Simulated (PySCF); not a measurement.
# Electron correlation in Es⁹⁴⁺ (einsteinium, charge +94)

[He] 2s2 2p1, 2P determinant. Calculation: PySCF 2.14, in an uncontracted even-tempered set (18 s from 87 bohr⁻², ratio 2.2; 13 p from 110 bohr⁻², ratio 2.2; 5 d from 410 bohr⁻², ratio 2.4; 5 f from 620 bohr⁻², ratio 2.4; 4 g from 930 bohr⁻², ratio 2.4); the spin-free X2C one-electron Hamiltonian (Gaussian nucleus). Frozen: nothing; 5 electrons correlated; the 8 highest virtual orbitals of each spin left out.

```tsv
level	correlation energy (mhartree)
CCSD	-278.71
(T)	-0.02
CCSD(T)	-278.73
```

Diagnostics: T1 = 2.0e-05, D1 = 0.0000, largest double amplitude 0.010.

Spin-orbit coupling, absent here, splits the open shell strongly.

Cost of the coupled-cluster step: 72 s of wall time on 2 threads of Neoverse-V2 (shared host), for 5 correlated electrons.

At this charge the one-electron X2C treatment keeps the bare 1/r₁₂, with no two-electron picture change or Breit term. That inflates the 1s pair energies well beyond their four-component values; and a scalar Hamiltonian misses the large spin-orbit splitting of the p shells, which matters for ns² → np² pairs.
